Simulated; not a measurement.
Correlation energies of `C[N]([GeH3])C(C)(C)C` by basis set

| atom | x (Å) | y (Å) | z (Å) |
| --- | --- | --- | --- |
| C1 | 1.692 | 1.013 | -0.357 |
| N2 | 0.617 | 0.083 | -0.632 |
| Ge3 | -0.132 | 0.210 | -2.313 |
| C4 | -0.225 | -0.281 | 0.518 |
| C5 | 0.650 | -0.841 | 1.640 |
| C6 | -1.196 | -1.374 | 0.090 |
| C7 | -1.025 | 0.914 | 1.046 |
| H8 | 2.240 | 1.225 | -1.276 |
| H9 | 2.413 | 0.585 | 0.347 |
| H10 | 1.362 | 1.980 | 0.054 |
| H11 | 0.962 | 0.827 | -3.198 |
| H12 | -1.394 | 1.108 | -2.367 |
| H13 | -0.514 | -1.181 | -2.845 |
| H14 | 0.021 | -1.232 | 2.443 |
| H15 | 1.297 | -0.077 | 2.076 |
| H16 | 1.277 | -1.652 | 1.264 |
| H17 | -1.783 | -1.711 | 0.947 |
| H18 | -0.659 | -2.231 | -0.322 |
| H19 | -1.906 | -1.017 | -0.663 |
| H20 | -1.647 | 0.619 | 1.895 |
| H21 | -1.682 | 1.315 | 0.270 |
| H22 | -0.367 | 1.717 | 1.385 |

Total charge 0; spin multiplicity 1. Correlated methods include outer-core shells of Ge, which these sets cover unevenly. Scalar relativity is left out up to krypton. All single points use the PBE0-D4/def2-TZVP geometry. Frozen core, restricted reference.

| basis | HF (Eh) | MP2 corr. |
| --- | --- | --- |
| def2-SVP | -2327.42601 | -1.14281 |
| def2-TZVPP | -2327.96469 | -1.37326 |
| def2-QZVPP | -2328.01885 | -1.70623 |

(1) Estimate the CCSD correlation energy and the (T) correction in each basis where they were run (hartree).

Answers

(1) 
```
     basis  CCSD corr.       (T)
  def2-SVP    -1.22513  -0.03783
def2-TZVPP    -1.44144  -0.05753
```

Wall times of runs on this molecule (22 atoms): PBE0-D4/def2-SVP single point, 5 s on 5 threads; PBE0-D4/def2-QZVPP single point, 14 s on one NVIDIA H100 GPU, with 5 threads; MP2/def2-QZVPP single point, 28 s on one NVIDIA H100 GPU, with 5 threads; PBE0-D4/def2-TZVP relaxation, 63 s on one NVIDIA H100 GPU, with 5 threads. The processor was AMD EPYC 7R13. The hosts and some GPUs were shared, so the times are rough. The program was a development build.
